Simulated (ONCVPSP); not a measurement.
## What one change does to a pseudopotential (plutonium, ONCV)

Pu, optimised norm-conserving Vanderbilt (ONCV), made with ONCVPSP 4.0.1 (PBE, fully relativistic). Core [Xe] 4f14 5d10, reference 5f6 6s2 6p6 7s1 (charge +1). Waves: 6s+7s: rc 2.20 bohr, ncon 4, nbas 8, qcut 5.2 1/bohr, 2 projectors; 6p: rc 2.00 bohr, ncon 4, nbas 7, qcut 4.5 1/bohr, 1 projector; d scattering state at 0.28 Ha: rc 2.10 bohr, ncon 4, nbas 8, qcut 5 1/bohr, 3 projectors, debl 0.7 Ha; 5f: rc 1.40 bohr, ncon 5, nbas 10, qcut 13.3 1/bohr, 3 projectors, debl 0.7 Ha. Local part: polynomial inside 1.30 bohr (lpopt 5, dvloc0 6 Ha). Core correction: Teter function fitted to the true core (icmod 2), fcfact 0.4.

Open shells are filled in proportion to 2j + 1.

In the d channel the program set the typed energies aside and used 0.050, 0.750, 1.450 Ha (j = l + 1/2; the other j can differ).

Change: s: rc 3.16.

Cutoffs: the cutoffs (Ha) at which the residual kinetic energy of the hardest occupied pseudo-wave falls to 1 and 0.1 mHa per electron; they do not see the model core or the augmentation charge, which bear on the density cutoff. Errors are all-electron minus pseudo energies relative to the spin-unpolarised reference configuration.

Q: How do hardness, ghosts and transferability respond?

A: The potential gets neither clearly harder nor softer (61 Ha and 70 Ha → 61 Ha and 70 Ha); the bound ghosts move from d to d, s; the lowest positive-energy flag moves from s at 13.2 eV to none; the number of tests with a reliable result goes from 4 to 3; of the 3 tests that both files solve, the error grows in 1 and shrinks in 2 by more than 15 % and 0.3 meV (median size 2.4 → 1.5 meV).

```tsv
quantity	base	changed
cutoff, loose	61 Ha	61 Ha
cutoff, tight	70 Ha	70 Ha
loose cutoff by channel	s 10 Ha, p 16 Ha, f 61 Ha	s 5.8 Ha, p 16 Ha, f 61 Ha
bound ghosts	d5/2, d3/2	d5/2, d3/2, s
GHOST(+) flags under 300 eV	s at 13.2 eV	none
tests with a reliable result	4 of 4	3 of 4
error for 5f6 6s2 6p6 7s2, meV [ΔE -6.35 eV]	-2.4	-1.5
error for 5f6 6s2 6p6 7s0, meV [ΔE 11.73 eV]	+0.9	+0.4
error for 5f7 6s2 6p6 7s0, meV [ΔE 2.20 eV]	+10	+16
p3/2: phases at 2.02 bohr within 0.05 rad from the reference energy up to (Ha; the scan ends near 5)	0.2	0.2
p1/2: phases at 2.02 bohr within 0.05 rad from the reference energy up to (Ha; the scan ends near 5)	0.0	0.0
d5/2: phases at 2.14 bohr within 0.05 rad from the reference energy up to (Ha; the scan ends near 5)	4.5	4.5
d3/2: phases at 2.14 bohr within 0.05 rad from the reference energy up to (Ha; the scan ends near 5)	n/a	n/a
f7/2: phases at 1.42 bohr within 0.05 rad from the reference energy up to (Ha; the scan ends near 5)	to the end of the scan	to the end of the scan
f5/2: phases at 1.42 bohr within 0.05 rad from the reference energy up to (Ha; the scan ends near 5)	to the end of the scan	to the end of the scan
rms error of d²Exc/dni dnj with the model core, mHa	3.16	2.99
```

 A true bound ghost makes a file unfit for plane-wave use even where its test errors are small: the radial tests pick states by their node count and pass the ghost by.

The phases are scanned on a grid, which can step over a narrow ghost, so a range of agreement may be shorter than given.

Two timed runs behind this needed 12 s of wall time each, on one thread (processor not recorded).
